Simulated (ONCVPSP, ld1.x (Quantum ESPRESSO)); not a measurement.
Hardness and transferability of assorted potentials

Generated with ld1.x 7.5 (TM, RRKJ, ultrasoft, PAW), atompaw 4.2 or ONCVPSP 4.0.1. The cutoff is in Ry: for ld1.x and atompaw files where the sum of valence levels is converged to 10 mRy in a Bessel basis, for ONCV files where the hardest occupied wave has 1 mHa per electron of residual kinetic energy. The error is the largest all-electron minus pseudo excitation energy over each file’s own test configurations (ionisations up to +4, promotions, holes and added fractions of an electron), all of which were solved. The labels leave out finer settings (local radius, basis sizes, second energies), which also bear on the numbers. Spin-polarised tests are not counted. The rows are a selection from randomly drawn settings: files with unsolved tests, undetermined cutoffs or missed reference levels are left out.

A true bound ghost makes a file unfit for plane-wave use even where its test errors are small: the radial tests pick states by their node count and pass the ghost by.

```csv
element,potential,cutoff (Ry),largest error (meV),bound ghosts
Ar,"ONCV, PBEsol, scalar-relativistic, rc 0.80/0.50/0.65 (spd), local smoothed, core correction no, reference 2s2 2p6 3s2 3p5.5, qcut 19.9/33.3/14.4, projectors 2/2/2",741,+16,none
Ar,"ONCV, PW91, scalar-relativistic, rc 1.25/0.90/1.15 (spd), local smoothed, core correction yes, reference 3s2 3p6, qcut 4.1/7.7/8.7, projectors 1/2/2",334,+337,p
Co,"ONCV, revPBE, scalar-relativistic, rc 1.30/0.95/1.40 (spd), local smoothed, core correction yes, reference 3s2 3p6 3d7 4s0.5, qcut 11.7/16.6/11.1, projectors 2/1/2",146,+4.2,none
Ru,"TM, PBE, fully relativistic, rc 2.05/1.35/1.82 (spd), local s, core correction yes, reference 4p6 4d7.5 5s0.5 5p0",70,-994,none
Sb,"TM semilocal, BLYP, scalar-relativistic, rc 1.95/1.75/1.95 (spd), local d, core correction yes, reference 5s2 5p0",25,-66,none
I,"ONCV, PBE, fully relativistic, rc 1.25/1.20/1.50 (spd), local smoothed, core correction yes, reference 4s2 4p6 4d10 5s2 5p4.5, qcut 12.4/10.8/8.2, projectors 3/3/2",111,-127,none
Ba,"TM, PBEsol, scalar-relativistic, rc 5.56/4.82/3.96 (spd), local s, core correction no, reference 5d0 6s2 6p0",6,+94,none
W,"ONCV, BLYP, scalar-relativistic, rc 1.80/1.85/2.10 (spd), local smoothed, core correction yes, reference 5s2 5p6 5d4 6s1, qcut 5.3/6.9/8.8, projectors 2/2/2",32,-10,none
```

Question: Fill in the row for Np: ONCV, LDA (Perdew-Wang 92), scalar-relativistic, rc 2.65/1.90/2.65/1.25 (spdf), local smoothed, core correction yes, reference 5f4 6s2 6p6 6d1 7s1.75, qcut 3.7/4.1/3.6/8.6, projectors 2/3/2/2.

Answer: cutoff 190 Ry, largest error -25 meV, bound ghosts: s.

Timing: 9 timed runs behind this took 2.8 to 9.4 s of wall time each (median 5.2 s), on one thread (processor not recorded).
